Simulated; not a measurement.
Task: The mendelevium ion Md+ is in [Rn] 5f14. All-electron calculation, scalar-relativistic Kohn-Sham, BLYP, spin-polarised, spherical densities, finite nucleus; Fermi nuclear charge, rms radius of each element as measured or else 0.836 A^(1/3) + 0.57 fm. Program: a radial shooting solver on a logarithmic mesh with Libxc functionals. Open shells are filled with parallel spins first. One electron is removed from 5d, 6s, 6p, 5f in turn, with full relaxation. Which removal costs least, and what does each cost?

Result: 5f 13.210 eV; 6p 33.456 eV; 6s 69.593 eV; 5d 149.29 eV. The 5f electron leaves first.

Timing: 5 timed runs behind this needed 0.27 to 0.28 s of wall time each (median 0.28 s), on one thread (processor not recorded).
